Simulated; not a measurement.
All-electron atom: Au+ in [Xe] 4f14 5d10. Method: Dirac Kohn-Sham, exchange-only LDA, spin-unpolarised, spherical densities, finite nucleus; Fermi nuclear charge, rms radius 5.4371 fm; computed with a radial shooting solver on a logarithmic mesh with Libxc functionals.

Radial electron density D(r) = 4 pi r^2 rho(r):

```
   r/bohr * D(r) (the largest magnitude, 146, reaches the edge; | marks zero)
 0.003097 |                 *
 0.003577 |                    *
 0.004131 |                        *
 0.004771 |                           *
  0.00551 |                               *
 0.006414 |                                   *
 0.007408 |                                      *
 0.008555 |                                        *
  0.00988 |                                          *
  0.01141 |                                          *
  0.01318 |                                          *
  0.01522 |                                        *
  0.01758 |                                       *
   0.0203 |                                     *
  0.02344 |                                     *
  0.02707 |                                       *
  0.03127 |                                          *
  0.03611 |                                              *
   0.0417 |                                                   *
  0.04816 |                                                      *
  0.05562 |                                                      *
  0.06423 |                                                   *
  0.07418 |                                               *
  0.08567 |                                           *
  0.09894 |                                           *
   0.1143 |                                              *
    0.132 |                                                  *
   0.1524 |                                                  *
    0.176 |                                             *
   0.2033 |                                     *
   0.2348 |                             *
   0.2711 |                           *
   0.3131 |                              *
   0.3616 |                                *
   0.4176 |                               *
   0.4823 |                          *
    0.557 |                  *
   0.6484 |            *
   0.7488 |         *
   0.8648 |        *
   0.9988 |       *
    1.153 |     *
    1.332 |    *
    1.538 |  *
    1.777 | *
    2.052 |*
     2.37 |*
    2.737 *
    3.161 *
     3.65 *
    4.216 *
    4.868 *
    5.623 *
```

D(r) has 4 maxima, at r = 0.0114, 0.0522, 0.144, 0.376 bohr, and minima at 0.0223, 0.0928, 0.267 bohr, inside which lie 2.03, 11.06, 30.10 electrons.

Run time: the calculation behind this took 0.14 s on one thread (processor not recorded).
